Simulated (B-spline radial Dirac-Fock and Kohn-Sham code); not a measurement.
**Scattering functions of Hf⁹⁺**

System: Hf⁹⁺, 1s2 2s2 2p6 3s2 3p6 3d10 4s2 4p6 4d10 4f13 5s2 5p2.

Input file task.json (cfg lists n, l and occupation; rrms is the nuclear radius in fm):

```json
{"items": [{
  "Z": 72,
  "q": 9,
  "cfg": [[1, 0, 2], [2, 0, 2], [2, 1, 6], [3, 0, 2], [3, 1, 6], [3, 2, 10], [4, 0, 2], [4, 1, 6], [4, 2, 10], [4, 3, 13], [5, 0, 2], [5, 1, 2]],
  "A": 180,
  "rrms": 5.347,
  "do": ["scatter"],
  "s": [0.0, 0.05, 0.06, 0.07, 0.09, 0.11, 0.13, 0.16, 0.19, 0.24, 0.29, 0.36, 0.43, 0.53, 0.65, 0.79, 0.97, 1.19, 1.45, 1.77, 2.17, 2.65, 3.24],
  "pz": [0, 0.1, 0.14, 0.21, 0.3, 0.43, 0.62, 0.9, 1.3, 1.9, 2.7, 3.9, 5.6, 8.1, 12.0, 17.0, 24.0, 35.0, 51.0, 73.0, 110.0],
  "hv_scatter": [1000, 8047.8, 17479.3, 30000, 50000, 100000, 200000, 500000]
}]}
```

Command: `python xray_run.py task.json out`

Calculated with an atomic code on a B-spline grid, using Dirac-Fock orbitals of the configuration average with a finite nucleus. f₀ is the Fourier transform of the spherical electron density, S the Waller-Hartree incoherent function, and s = sin θ/λ.

```tsv
s (Å⁻¹)	f₀	S
0	63.000	0.000
0.05	62.673	0.333
0.06	62.530	0.477
0.07	62.362	0.644
0.09	61.953	1.047
0.11	61.451	1.533
0.13	60.860	2.090
0.16	59.823	3.035
0.19	58.625	4.076
0.24	56.341	5.925
0.29	53.802	7.800
0.36	50.032	10.317
0.43	46.235	12.643
0.53	41.092	15.676
0.65	35.639	19.022
0.79	30.361	22.623
0.97	25.138	26.759
1.19	20.721	31.164
1.45	17.457	35.702
1.77	14.928	40.292
2.17	12.466	44.494
2.65	9.817	47.978
3.24	7.338	51.014
```

f₀ starts at the number of electrons, 63, and has fallen to half at s ≈ 0.76 Å⁻¹. The sum of ⟨r²⟩ over the electrons is 17.88 bohr².
